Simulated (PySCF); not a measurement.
Electric field gradients and quadrupole coupling constants

C4H13OPSi.
Z-matrix (Å and degrees, GFN2-xTB geometry), rows numbered from 1:
```
C 
O   1  1.4045
C   2  1.4034  1  113.16
P   3  1.8751  2  111.36  1   -72.94
C   4  1.8543  3   96.40  2  -170.08
C   4  1.8445  3   96.43  2   -69.21
Si  6  1.9139  4  114.07  3    57.14
H   1  1.0965  2  111.11  3    57.71
H   1  1.0881  2  106.76  3   177.32
H   1  1.0969  2  110.77  3   -63.29
H   3  1.1012  2  110.95  1    49.41
H   3  1.0953  2  106.24  1   167.66
H   5  1.0901  4  111.57  3    47.56
H   5  1.0885  4  108.53  3   168.24
H   5  1.0891  4  109.25  3   -73.77
H   6  1.0925  4  109.07  3   -66.67
H   6  1.0922  4  106.56  3   177.65
H   7  1.4589  6  111.47  4   -88.96
H   7  1.4728  6  104.43  4   155.47
H   7  1.4599  6  111.02  4    39.60
```

Field gradients from the PBE0/pcSseg-1 density (PySCF, non-relativistic), principal values in atomic units, ordered |Vxx| ≤ |Vyy| ≤ |Vzz|:

```json
{"atom": "O2", "Vxx": "-0.0237", "Vyy": "-1.9275", "Vzz": "1.9512"}
```

Q: Find the asymmetry η = (Vxx − Vyy)/Vzz and the couplings χ = eQV/h (234.96 MHz × Q in barn × V in au), with Q(17O) = −0.0256 b.

A: 
```csv
atom,environment,nucleus,η,χzz (MHz),χxx (MHz),χyy (MHz)
O2,ether oxygen,17O,0.98,-11.74,0.14,11.59
```

At O2 η is above 0.9: Vyy and Vzz are nearly equal in size and opposite in sign, so a small change could swap them and flip the sign of χzz. 

Q: What is Vzz at O2 in SI units (1 au = 9.71736 × 10²¹ V/m²)?

A: 1.9512 au = 18.961 × 10²¹ V/m².

Q: And the gradient at the other heavy atoms, for which no coupling is worked out here?

A: 
| atom | environment | Vzz (au) | η |
| --- | --- | --- | --- |
| C1 | methoxy carbon | 0.395 | 0.08 |
| C3 | sp3 carbon bound to oxygen | 0.339 | 0.25 |
| P4 | phosphine phosphorus | -1.423 | 0.05 |
| C5 | sp3 carbon bound to phosphorus | 0.071 | 0.20 |
| C6 | sp3 carbon bound to silicon | 0.085 | 0.69 |
| Si7 | SiH3 silicon | 0.197 | 0.80 |

Were the hydrogens deuterons (Q(2H) = 0.00286 b), χzz would run from 105 kHz (H19) to 213 kHz (H14 and H15).

One conformer (not necessarily the lowest) at the GFN2-xTB geometry, without solvent, vibrations or thermal averaging. GFN2-xTB bond lengths can be off by several hundredths of an ångström, more for odd bonds, and the gradients follow them. These gradients aren't converged with respect to the basis.

Cost: the PBE0/pcSseg-1 NMR shielding run behind this (20 atoms in its input) needed 61 s of wall time on one thread of Arm Neoverse N1, with a peak memory of 1 GiB. The host was shared, so the time is rough.
